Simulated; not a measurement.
Values are calculated unless marked as measured or tabulated.
Q: Cn, configuration [Rn] 5f14 6d10 7s2 (a chosen configuration; the ground configuration is not known). Code: a radial shooting solver on a logarithmic mesh with Libxc functionals. Model: Dirac Kohn-Sham, PBEsol, spin-unpolarised, spherical densities, point nucleus.

Spin-orbit splittings of the eigenvalues, e(l+1/2) - e(l-1/2), with zeta = 2 splitting/(2l+1) and mean radii in bohr:

| shell | occ. | splitting (eV) | zeta (eV) | <r> j=l-1/2 | <r> j=l+1/2 |
|---|---|---|---|---|---|
| 2p | 6 | 10900 | 7268 | 0.03115 | 0.04462 |
| 3p | 6 | 2637 | 1758 | 0.09850 | 0.1225 |
| 3d | 10 | 447.3 | 178.9 | 0.1044 | 0.1109 |
| 4p | 6 | 750.8 | 500.5 | 0.2243 | 0.2683 |
| 4d | 10 | 120.3 | 48.12 | 0.2596 | 0.2712 |
| 4f | 14 | ? | ? | 0.2504 | 0.2558 |
| 5p | 6 | 214.9 | 143.3 | 0.4604 | 0.5468 |
| 5d | 10 | 30.16 | 12.06 | 0.5785 | 0.6043 |
| 5f | 14 | 6.310 | 1.803 | 0.7035 | 0.7206 |
| 6p | 6 | 44.24 | 29.49 | 0.9926 | 1.233 |
| 6d | 10 | 3.175 | 1.270 | 1.667 | 1.827 |

Estimate the 4f splitting.

A: 35.37 eV (zeta = 10.11 eV).

The calculation behind this took 0.29 s (wall time) on one thread (processor not recorded).
